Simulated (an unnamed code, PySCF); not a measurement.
Noncovalent pair: AsH3 (SMILES [AsH3]) (first 4 atoms) with H4OSi (SMILES O[SiH3]); geometry from B3LYP-D3(BJ)/def2-TZVP, rigid monomers moved along the line of their centres of mass till As1···H7 is 2.37 Å.
(charge 0, multiplicity 1):
```xyz
10

As    -0.371    -0.127    -0.245
H     -1.827    -0.187    -0.675
H      0.150    -0.509    -1.620
H     -0.257     1.365    -0.515
O      0.678    -1.307     2.663
Si     0.555    -0.048     3.720
H      0.419    -1.139     1.748
H      1.440     1.083     3.341
H      0.960    -0.572     5.040
H     -0.833     0.476     3.796
```

Quantity: the interaction energy.

Interaction energies are E(AB) − E(A) − E(B) at the monomers' geometry in the complex; basis-set methods are counterpoise corrected.

Frozen-core correlation. Filled d and f shells under p-block atoms count as core. CBS: X⁻³ extrapolation of the correlation energy, Hartree–Fock from the larger set.

The values were computed with the unnamed code with Gaussian orbitals; PySCF for the dispersion terms.

Costs are ratios of core time to PBE/def2-TZVPPD (roughly 10 s), for whole runs (searches for the state included, and forces where a run took them) on one shared machine, so rough; each difference counts from -1.80 kcal/mol (MP2/CBS(def2-SVPD, def2-TZVPPD) + ΔCCSD(T)/def2-SVPD, a level with limits of its own).

```tsv
level	basis functions	cost
MP2/def2-TZVPPD	261	×0.8
PBE/def2-TZVPPD	261	×1
PBE-D3(BJ)/def2-TZVPPD	261	×1
PBE0/def2-TZVPPD	261	×1
PBE0-D3(BJ)/def2-TZVPPD	261	×1
B3LYP/def2-TZVPPD	261	×1
B3LYP-D3(BJ)/def2-TZVPPD	261	×1
r2SCAN/def2-TZVPPD	261	×2
r2SCAN-D3(BJ)/def2-TZVPPD	261	×2
wB97X-V/def2-TZVPPD	261	×3
wB97M-V/def2-TZVPPD	261	×4
CCSD(T)/def2-SVPD	141	×4
```

Each difference (kcal/mol): MP2/def2-TZVPPD -0.06; PBE/def2-TZVPPD -0.38; PBE-D3(BJ)/def2-TZVPPD -1.65; PBE0/def2-TZVPPD -0.10; PBE0-D3(BJ)/def2-TZVPPD -1.37; B3LYP/def2-TZVPPD 1.10; B3LYP-D3(BJ)/def2-TZVPPD -1.17; r2SCAN/def2-TZVPPD -0.27; r2SCAN-D3(BJ)/def2-TZVPPD -0.77; wB97X-V/def2-TZVPPD -0.44; wB97M-V/def2-TZVPPD -0.27; CCSD(T)/def2-SVPD 0.86.
